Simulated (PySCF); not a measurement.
C2H3ClF2Si, SMILES F/C=C\[Si@H](F)Cl.

Geometry optimised at PBE-D3(BJ)/def2-SVP. The structure was generated by enumeration; whether it is a known compound was not checked. Other conformers were not sampled.

Two levels are set side by side: PBE/def2-TZVP (PySCF) and ωB97X/def2-TZVP (PySCF). Same geometry, gas phase. Differences are taken from unrounded values.

```
quantity                      ωB97X
---------------------------  ------
orbital gap (eV)              11.72
highest occupied level (eV)  -10.78
lowest empty level (eV)        0.94
dipole moment (D)              2.62
mean polarisability (bohr³)    58.6
```

Problem. What does PBE give, and how far is it from ωB97X? (The exact figures need the calculation; the answer reports its results.)

Solution. 
```json
[
 {"quantity": "orbital gap (eV)", "PBE": "4.96", "PBE minus ωB97X": "-6.76"},
 {"quantity": "highest occupied level (eV)", "PBE": "-7.15", "PBE minus ωB97X": "3.63"},
 {"quantity": "lowest empty level (eV)", "PBE": "-2.19", "PBE minus ωB97X": "-3.13"},
 {"quantity": "dipole moment (D)", "PBE": "2.47", "PBE minus ωB97X": "-0.15"},
 {"quantity": "mean polarisability (bohr³)", "PBE": "61.6", "PBE minus ωB97X": "3.0"}
]
```

PBE's occupied levels lie high since its potential decays too fast outside the molecule; exact exchange lowers them and widens the gap. Loosely held outer electrons make PBE densities more polarisable. Differences between two approximate levels are no errors against the true value.

Rough cost on one machine, each run with all the roots and properties that it gave: ωB97X against PBE within a factor of 2.
